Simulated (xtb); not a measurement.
The xtb input:
```
$ xtb mol.xyz --gfn 2 --uhf 1 --alpb hexane --json

# file mol.xyz
1

Cl     0.00000000     0.00000000     0.00000000
```

Q: What does this run give for the dipole moment, total energy?

A: 
The dipole moment is 0.00 D and the total energy is -4.4822 Eh.
